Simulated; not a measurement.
Task: The mean radii <r> (bohr) of the occupied orbitals of an atom or ion are listed with their occupations. All-electron calculation, Dirac Kohn-Sham, relativistic LDA (MacDonald-Vosko exchange, VWN5 correlation), spin-unpolarised, spherical densities, finite nucleus; Fermi nuclear charge, rms radius of each element as measured or else 0.836 A^(1/3) + 0.57 fm. Program: a radial shooting solver on a logarithmic mesh with Libxc functionals.

| orbital | occ. | <r> |
|---|---|---|
| 1s1/2 | 2 | 0.01417 |
| 2s1/2 | 2 | 0.05795 |
| 2p1/2 | 2 | 0.04696 |
| 2p3/2 | 4 | 0.05648 |
| 3s1/2 | 1 | 0.1406 |

Name the element and its charge. Open shells, if any, fill j = l - 1/2 first.

Result: Z = 90, thorium, charge +79: Th79+ in [Ne] 3s1. The 1s radius gives Z: for a bare nucleus <r> = (2 gamma + 1)/(2Z) with gamma = sqrt(1 - (Z/c)^2), 0.01393 bohr for Z = 90, and screening makes it slightly larger (0.01417 here). The occupations add up to 11, and the charge is Z minus that.

Run time: the run behind this took 0.04 s of wall time on one thread (processor not recorded).
